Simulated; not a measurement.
The numbers below are computed, except where a source is named.
Species: H. Configuration: 2s1 (not the ground configuration). Level of theory: Dirac Kohn-Sham, SOGGA, spin-unpolarised, spherical densities, finite nucleus; Gaussian nuclear charge, rms radius 0.8783 fm (a radial shooting solver on a logarithmic mesh with Libxc functionals).

Normalised radial functions P(r) = r R(r) (large component), r in bohr:

```
   r/bohr * 2s1/2 (the largest magnitude, 0.433, reaches the edge; | marks zero)
   0.1179                             |    *
    0.156                             |     *
    0.208                             |      *
   0.2775                             |        *
   0.3671                             |          *
   0.4897                             |           *
   0.6531                             |            *
   0.8641                             |            *
    1.153                             |          *
    1.525                             |     *
    2.034                           * |
    2.713                 *           |
    3.589        *                    |
    4.787  *                          |
    6.385   *                         |
    8.448            *                |
    11.27                     *       |
    14.91                           * |
    19.88                             *
```

2s1/2: eigenvalue -1.894 eV, 1 radial node at r = 1.91 bohr, <r> = 5.98 bohr, 90 % of the charge inside 8.98 bohr.

Timing: the calculation behind this took 0.08 s of wall time on one thread (processor not recorded).
